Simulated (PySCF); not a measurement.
**At⁷⁶⁺: ionisation energy**

At⁷⁶⁺ [He] 2s2 2p5 [2p1/2^2 2p3/2^3, M_J = 3/2] → At⁷⁷⁺ [He] 2s2 2p4 [2p1/2^2 2p3/2^2, M_J = 2], as a difference of total energies. Computed with PySCF 2.14 in an even-tempered Gaussian basis (16 s from 67 bohr⁻², ratio 2.4; 13 p from 87 bohr⁻², ratio 2.4; 5 d from 300 bohr⁻², ratio 2.6; 4 f from 450 bohr⁻², ratio 2.6), with the two-component X2C-1e Hamiltonian. Correlated levels: nothing frozen; the 22 highest virtual spinors dropped. "Screened" scales the spin-orbit matrix elements by Boettger's factors to mimic the two-electron term; Breit and QED terms are absent.

```csv
method,ionisation energy (eV)
GHF (spin-free),22357.6
GMP2 (spin-free),22359.4
GHF (screened spin-orbit),21627.9
GMP2 (screened spin-orbit),21629.6
```

For this ion Breit and QED terms and the two-electron picture change, all absent here, outweigh the correlation shift from GHF to GMP2.

The spin-free rows relax to the high-spin LS determinant and lack the spin-orbit shift.

The labels give the starting determinants; with spin-orbit coupling the two ends relaxed to ⟨J²⟩ = 3.75, ⟨L²⟩ = 2.05, ⟨S²⟩ = 0.80 and ⟨J²⟩ = 6.00, ⟨L²⟩ = 3.33, ⟨S²⟩ = 1.38.

For comparison: 21600 ± 110 eV (theoretical estimate listed by NIST; NIST Atomic Spectra Database, ionization energies).
